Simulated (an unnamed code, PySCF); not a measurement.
Gas-phase reaction 2 R1 → P1, each structure at its B3LYP-D3(BJ)/def2-TZVP stationary point, reached from a drawn start (curvature not checked).
R1, I2Ni (SMILES [I][Ni][I]) (charge 0, multiplicity 3):
```xyz
3

Ni     0.000     0.000    -0.003
I      2.405    -0.004     0.010
I     -2.405     0.004    -0.007
```
P1, I4Ni2 (SMILES [I][Ni]1[I][Ni]([I])[I]1) (charge 0, multiplicity 5, Z-matrix in Å and degrees):
```
Ni
I 1 2.4297
I 1 2.5975 2 126.41
Ni 3 2.5978 1 82.18 2 -150.50
I 4 2.4298 3 126.29 1 150.53
I 4 2.5974 5 126.41 3 138.52
```

```
level                                                reaction energy (eV)  cost
---------------------------------------------------  --------------------  ----
HF/def2-SVP                                                        -0.681     -
HF/def2-TZVPP                                                      -0.640     -
HF/def2-QZVPP                                                      -0.629     -
SVWN5/def2-TZVPP                                                   -1.671  ×0.5
PBE/def2-TZVPP                                                     -1.142    ×1
PBE-D3(BJ)/def2-TZVPP                                              -1.348    ×1
PBE-D4/def2-TZVPP                                                  -1.378    ×1
BLYP/def2-TZVPP                                                    -0.748    ×1
BLYP-D3(BJ)/def2-TZVPP                                             -1.269    ×1
BLYP-D4/def2-TZVPP                                                 -1.219    ×1
revPBE/def2-TZVPP                                                  -0.909  ×0.9
revPBE-D4/def2-TZVPP                                               -1.332  ×0.9
r2SCAN/def2-TZVPP                                                  -1.318    ×2
r2SCAN-D3(BJ)/def2-TZVPP                                           -1.384    ×2
r2SCAN-D4/def2-TZVPP                                               -1.371    ×2
B3LYP/def2-TZVPP                                                   -0.930    ×2
B3LYP-D3(BJ)/def2-TZVPP                                            -1.376    ×2
B3LYP-D4/def2-TZVPP                                                -1.325    ×2
PBE0/def2-TZVPP                                                    -1.256    ×2
PBE0-D4/def2-TZVPP                                                 -1.470    ×2
BHLYP/def2-TZVPP                                                   -0.988    ×2
BHLYP-D3(BJ)/def2-TZVPP                                            -1.408    ×2
BHLYP-D4/def2-TZVPP                                                -1.414    ×2
CAM-B3LYP/def2-TZVPP                                               -1.119    ×3
CAM-B3LYP-D3(BJ)/def2-TZVPP                                        -1.390    ×3
CAM-B3LYP-D4/def2-TZVPP                                            -1.355    ×3
wB97X-V/def2-TZVPP                                                 -1.461    ×5
wB97M-V/def2-TZVPP                                                 -1.438    ×8
B2PLYP/def2-TZVPP                                                  -1.169    ×3
B2PLYP-D3(BJ)/def2-TZVPP                                           -1.432    ×3
B2PLYP-D4/def2-TZVPP                                               -1.338    ×3
MP2/def2-SVP                                                       -1.151     -
MP2/def2-TZVPP                                                     -1.267    ×2
MP2/def2-QZVPP                                                     -1.340    ×5
SCS-MP2/def2-SVP                                                   -1.041     -
SCS-MP2/def2-TZVPP                                                 -1.126     -
SCS-MP2/def2-QZVPP                                                 -1.186     -
CCSD/def2-SVP                                                      -1.108     -
CCSD(T)/def2-SVP                                                   -1.148    ×2
MP2/CBS(def2-TZVPP, def2-QZVPP) + ΔCCSD(T)/def2-SVP                -1.398   ×10
```

P less R. No zero-point or thermal terms; open shells are unrestricted; no spin–orbit coupling. The spin states of the d-block species are the ones drawn and need not be the lowest.

Frozen-core correlation throughout. In cc and def2 sets filled d and f shells under p-block atoms count as core. CBS(a, b) extrapolates the correlation energy as X⁻³ and adds the Hartree–Fock energy of set b.

Codes used: unnamed code (Gaussian basis) for Hartree–Fock, density functionals and correlated methods; PySCF for the D3/D4 terms. All values are computed, each at the level named. Elements past Kr take the def2 small-core potentials, without spin–orbit coupling.

Costs are rough ratios of core time to PBE/def2-TZVPP (about 7 min over the structures, on one shared machine); a dash marks a level with no comparable run of its own.

The unnamed code is a program for electronic structure.
